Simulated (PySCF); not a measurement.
Compound: (H2In-mu-OEt)2, C4H14In2O2.
Structure used (PBE0-D3(BJ)/def2-SVP), in Å, numbered top down from 1:
```xyz
22
C4H14In2O2 angstrom
In    -1.2969   -1.0282   -0.5077
H     -1.1338   -2.5769   -1.2307
H     -2.6465   -0.0239   -0.1179
O      0.2265    0.2660   -1.3558
C     -0.0655    1.3393   -2.2153
C      1.1846    1.8580   -2.8934
In     1.6638    0.4033    0.2649
H      3.0067   -0.5963   -0.1160
H      1.4906    1.9635    0.9828
O      0.1295   -0.8752    1.1243
C     -0.2837   -0.7679    2.4646
C     -1.1789   -1.9236    2.8576
H     -0.7829    1.0028   -2.9876
H     -0.5625    2.1633   -1.6638
H      1.9081    2.2388   -2.1518
H      0.9492    2.6881   -3.5771
H      1.6738    1.0581   -3.4694
H      0.6074   -0.7606    3.1205
H     -0.8111    0.1919    2.6405
H     -1.4722   -1.8556    3.9164
H     -2.1066   -1.9272    2.2597
H     -0.6635   -2.8828    2.6982
```

The closed-shell ground state was solved at several levels (PySCF, density fitting, gas phase). Atoms past krypton carry effective core potentials; spin–orbit coupling is left out.

```json
{"level": "wB97X-D/pcSseg-1 (def2-TZVP on In)", "basis functions": "272", "total energy (Eh)": "-691.5985", "HOMO (eV)": "-9.43", "LUMO (eV)": "1.01", "gap (eV)": "10.44", "dipole (D)": "1.07"}
{"level": "PBE0/pcSseg-1 (def2-TZVP on In)", "basis functions": "272", "total energy (Eh)": "-691.2079", "HOMO (eV)": "-7.56", "LUMO (eV)": "-0.55", "gap (eV)": "7.01", "dipole (D)": "1.04"}
```

Question: Estimate the row for PBE0/def2-SVPD, a basis of 302 functions; the other rows only guide the guess.

Answer: Total energy -691.0135 Eh, HOMO -7.57 eV, LUMO -0.56 eV, gap 7.01 eV, dipole 0.94 D.

Question: How far do the dipole and the HOMO energy spread over the levels?

Answer: The dipole runs from 0.94 to 1.07 D (mean 1.01 D) and the HOMO from -9.43 to -7.56 eV.

One conformer stands for the species.

Note: wB97X-D ran without an empirical dispersion term, which enters the total energy and its gradient alone.

Wall time of the runs with 22 atoms in the input: wB97X-D/pcSseg-1 In:def2-TZVP NMR shielding, 3.5 min; PBE0/pcSseg-1 In:def2-TZVP NMR shielding, 3.6 min; TDDFT PBE0/def2-SVPD, 4.6 min. They ran on one thread of AMD EPYC. The times give a sense of scale, and aren't a controlled comparison. The hosts were shared with other jobs.
